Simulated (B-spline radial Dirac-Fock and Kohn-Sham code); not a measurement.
**X-ray form factors of francium in several charge states**

Model: Dirac-Fock densities. Program: a B-spline atomic structure program.

Configurations: Fr [Rn] 7s1; Fr⁺ [Xe] 4f14 5d10 6s2 6p6; Fr²⁺ [Xe] 4f14 5d10 6s2 6p5; Fr³⁺ [Xe] 4f14 5d10 6s2 6p4. The first column is f₀ of Fr, the others are differences from it.

| s (Å⁻¹) | Fr | Δ Fr⁺ | Δ Fr²⁺ | Δ Fr³⁺ |
| --- | --- | --- | --- | --- |
| 0 | 87.000 | -1.000 | -2.000 | -3.000 |
| 0.05 | 85.286 | -0.459 | -1.316 | -2.193 |
| 0.1 | 81.666 | +0.032 | -0.494 | -1.076 |
| 0.15 | 77.429 | +0.065 | -0.135 | -0.399 |
| 0.2 | 73.034 | +0.012 | +0.015 | -0.023 |
| 0.25 | 68.840 | -0.013 | +0.064 | +0.133 |
| 0.3 | 64.996 | -0.014 | +0.061 | +0.147 |
| 0.35 | 61.488 | -0.008 | +0.039 | +0.102 |
| 0.4 | 58.255 | -0.001 | +0.017 | +0.047 |
| 0.45 | 55.241 | +0.003 | +0.001 | +0.005 |
| 0.5 | 52.419 | +0.004 | -0.008 | -0.020 |
| 0.6 | 47.309 | +0.002 | -0.012 | -0.030 |
| 0.7 | 42.890 | 0.000 | -0.007 | -0.018 |
| 0.8 | 39.093 | -0.001 | -0.002 | -0.004 |
| 0.9 | 35.803 | -0.001 | +0.001 | +0.005 |
| 1 | 32.899 | -0.001 | +0.003 | +0.008 |
| 1.1 | 30.291 | 0.000 | +0.003 | +0.007 |
| 1.2 | 27.925 | 0.000 | +0.002 | +0.005 |
| 1.4 | 23.844 | 0.000 | 0.000 | 0.000 |
| 1.6 | 20.608 | 0.000 | -0.001 | -0.002 |

Values without a named source are computed, but for edge energies of neutral atoms, which are taken from tables.
